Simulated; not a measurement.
Values are calculated unless marked as measured or tabulated.
Mt+, 108 electrons, occupied as [Hg] 5f14 6p(1/2: 2, 3/2: 3) 6d7 7s2 (not the ground configuration).

Code: a radial shooting solver on a logarithmic mesh with Libxc functionals. Model: Dirac Kohn-Sham, PBEsol, spin-unpolarised, spherical densities, finite nucleus; open shells fill j = l - 1/2 first; Fermi nuclear charge, rms radius 6.02 fm (estimated from 0.836 A^(1/3) + 0.57 fm).

Energy parts (eV):
total: -1195630.58
kinetic: 1656280.86
electron-nucleus: -3263596.93
Hartree: 429495.53
exchange-correlation: -17810.04

Orbitals (lengths in bohr, moments of r in powers of bohr; <r^-3> diverges for s and p1/2):
| orbital | occ. | eigenvalue (eV) | <r^-3> | small-component weight |
|---|---|---|---|---|
| 1s1/2 | 2 | -177740.4 | - | 1.92e-01 |
| 2s1/2 | 2 | -35638.48 | - | 4.70e-02 |
| 2p1/2 | 2 | -34687.89 | - | 4.76e-02 |
| 2p3/2 | 4 | -25396.74 | 66660 | 3.67e-02 |
| 3s1/2 | 2 | -9476.356 | - | 1.65e-02 |
| 3p1/2 | 2 | -9012.838 | - | 1.66e-02 |
| 3p3/2 | 4 | -6781.090 | 17870 | 1.33e-02 |
| 3d3/2 | 4 | -6050.666 | 3233 | 1.32e-02 |
| 3d5/2 | 6 | -5655.946 | 2204 | 1.25e-02 |
| 4s1/2 | 2 | -2666.064 | - | 6.37e-03 |
| 4p1/2 | 2 | -2441.136 | - | 6.29e-03 |
| 4p3/2 | 4 | -1812.509 | 5167 | 5.04e-03 |
| 4d3/2 | 4 | -1460.493 | 909.7 | 4.81e-03 |
| 4d5/2 | 6 | -1355.983 | 598.3 | 4.55e-03 |
| 4f5/2 | 6 | -893.0188 | 161.2 | 4.20e-03 |
| 4f7/2 | 8 | -862.6335 | 146.8 | 4.09e-03 |
| 5s1/2 | 2 | -676.1109 | - | 2.37e-03 |
| 5p1/2 | 2 | -577.2309 | - | 2.26e-03 |
| 5p3/2 | 4 | -401.2853 | 1437 | 1.75e-03 |
| 5d3/2 | 4 | -256.8764 | 225.6 | 1.52e-03 |
| 5d5/2 | 6 | -231.5828 | 145.1 | 1.41e-03 |
| 6s1/2 | 2 | -122.9267 | - | 6.64e-04 |
| 6p1/2 | 2 | -88.9399 | - | 5.72e-04 |
| 5f5/2 | 6 | -64.0346 | 27.22 | 9.72e-04 |
| 5f7/2 | 8 | -59.0970 | 24.25 | 9.31e-04 |
| 6p3/2 | 3 | -54.9373 | 258.5 | 3.86e-04 |
| 6d3/2 | 4 | -17.4464 | 23.64 | 2.07e-04 |
| 7s1/2 | 2 | -16.6764 | - | 1.04e-04 |
| 6d5/2 | 3 | -14.9169 | 14.04 | 1.79e-04 |

The highest occupied level is 6d5/2 at -14.917 eV. Summed over all electrons, <r^2> = 71.68 bohr^2, which gives a Langevin (diamagnetic) susceptibility term of -56.8 x 10^-6 cm^3/mol.

Timing: the run behind this took 0.28 s of wall time on one thread (processor not recorded).
